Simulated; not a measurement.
Results of a calculation; reference values are marked as such.
The platinum ion Pt39+, configuration [Kr] 4d3.

Code: a radial shooting solver on a logarithmic mesh with Libxc functionals. Model: Dirac Kohn-Sham, Wu-Cohen GGA, spin-unpolarised, spherical densities, finite nucleus; open shells fill j = l - 1/2 first; Fermi nuclear charge, rms radius 5.427 fm.

Energy parts (hartree):
part                       energy
total                 -17511.4424
kinetic                20163.1555
electron-nucleus      -41393.8794
Hartree                 4005.2619
exchange-correlation    -285.9805

Orbitals (lengths in bohr, moments of r in powers of bohr; r(90%) holds 90 % of the orbital's charge):
orbital  occ.  eigenvalue (hartree)      <r^2>      <r>       <r^4>  r(90%)  small-component weight
1s1/2       2             -2940.046  0.0004064  0.01716   4.526e-07  0.0313                8.74e-02
2s1/2       2             -568.9276   0.006142  0.07169  0.00006610   0.112                2.00e-02
2p1/2       2             -548.1705   0.004353  0.05905  0.00003936  0.0984                2.01e-02
2p3/2       4             -484.6188   0.005540  0.06746  0.00006014   0.110                1.79e-02
3s1/2       2             -180.9323    0.03917   0.1849    0.002304   0.271                6.80e-03
3p1/2       2             -171.7399    0.03567   0.1750    0.002001   0.263                6.74e-03
3p3/2       4             -157.4386    0.04173   0.1898    0.002700   0.283                6.13e-03
3d3/2       4             -142.3032    0.03189   0.1651    0.001767   0.256                5.99e-03
3d5/2       6             -139.2029    0.03352   0.1696    0.001931   0.262                5.83e-03
4s1/2       2             -80.76697     0.1610   0.3783     0.03612   0.536                2.83e-03
4p1/2       2             -76.78788     0.1594   0.3750     0.03602   0.537                2.76e-03
4p3/2       4             -72.36158     0.1789   0.3976     0.04507   0.568                2.57e-03
4d3/2       3             -65.96875     0.1711   0.3866     0.04284   0.564                2.43e-03
4d5/2       0             -65.02794     0.1766   0.3930     0.04550   0.572                2.39e-03
4f5/2       0             -57.51308     0.1486   0.3624     0.03436   0.538                2.12e-03
4f7/2       0             -57.24567     0.1506   0.3651     0.03521   0.541                2.10e-03
5s1/2       0             -45.40394     0.4807   0.6559      0.3091   0.910                1.47e-03
5p1/2       0             -43.52630     0.4896   0.6605      0.3233   0.921                1.44e-03
5p3/2       0             -41.66342     0.5344   0.6903      0.3839   0.961                1.36e-03
5d3/2       0             -38.66909     0.5444   0.6939      0.4059   0.978                1.30e-03
5d5/2       0             -38.26266     0.5569   0.7019      0.4242   0.989                1.28e-03

The highest occupied level is 4d3/2 at -1795.1 eV. The density falls to 0.001 e/bohr^3 at r = 1.03 bohr. For comparison, the ionisation energy in NIST's Atomic Spectra Database is 1821 eV (theoretical). In exact Kohn-Sham theory the highest level is minus the ionisation energy, but local and semilocal functionals leave it too shallow, through self-interaction and a potential that decays too fast; potentials with the right tail come closer.

Beside tabulated values, note that spin-unpolarised runs miss the spin-polarisation part of the exchange energy of open shells.

Timing: the calculation behind this took 0.15 s of wall time on one thread (processor not recorded).
